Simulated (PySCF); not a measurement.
Atom-mapped SMILES (the numbers label the heavy atoms): `[CH:1]#[C:2][SiH2:3][Si@H:4]1[CH2:5][C@H:6]([OH:7])[CH2:8]1`; H(Xn) means a hydrogen on atom n. Ha(C5), Ha(C8) are cis to Si3 on the ring; Hb(C5), Hb(C8) are trans to Si3 on the ring.

PySCF calculation with GFN2-xTB geometry and GIAO PBE0/pcSseg-1 shieldings; fast rotation and ring inversion assumed for equivalent nuclei, in vacuum, one conformer, non-relativistic Hamiltonian.

Q: List the cross peaks expected in HSQC, COSY and HMBC spectra.

A: 

HSQC (one-bond C–H):
```csv
δH,δC
4.93 (H(C6)),70.7 (C6)
1.97 (Ha(C5)/Ha(C8)),22.7 (C5/C8)
1.96 (H(C1)),106.1 (C1)
1.83 (Hb(C5)/Hb(C8)),22.7 (C5/C8)
```

COSY cross peaks (H two or three bonds apart, from the bond graph; peaks can be absent where the dihedral angle is near 90°):
```csv
δH,δH
4.93 (H(C6)),1.97 (Ha(C5)/Ha(C8))
4.93 (H(C6)),1.83 (Hb(C5)/Hb(C8))
4.78 (H(Si4)),4.34 (H(Si3))
4.78 (H(Si4)),1.97 (Ha(C5)/Ha(C8))
4.78 (H(Si4)),1.83 (Hb(C5)/Hb(C8))
1.97 (Ha(C5)/Ha(C8)),1.83 (Hb(C5)/Hb(C8))
```

HMBC (two and three bonds, from the bond graph):
```csv
δH,δC
4.93 (H(C6)),22.7 (C5/C8)
4.78 (H(Si4)),"84.4 (C2), 70.7 (C6), 22.7 (C5/C8)"
4.34 (H(Si3)),"106.1 (C1), 84.4 (C2), 22.7 (C5/C8)"
1.97 (Ha(C5)/Ha(C8)),"70.7 (C6), 22.7 (C5/C8)"
1.96 (H(C1)),84.4 (C2)
1.83 (Hb(C5)/Hb(C8)),"70.7 (C6), 22.7 (C5/C8)"
```

Chemical shifts δ = σref − σ; TMS for ¹H and ¹³C, all at this level.

OH and NH positions are those of a molecule without intermolecular hydrogen bonds; in solution they move with solvent, concentration and temperature, and exchange usually removes their couplings. Shifts are as computed. Against solution values, carbons near 30 ppm lie about +3 ppm off and those near 130 ppm about +5 ppm. Of 1211 compounds with measured shifts, 218 miss one by over three times the rms of a fit or turn the order of signals round; such compounds aren't used in these exercises.

Run time: the PBE0/pcSseg-1 NMR shielding run behind this (18 atoms in its input) needed 55 s of wall time on one thread of Arm Neoverse N1, with a peak memory of 0.91 GiB. The host was shared, so the time is rough.
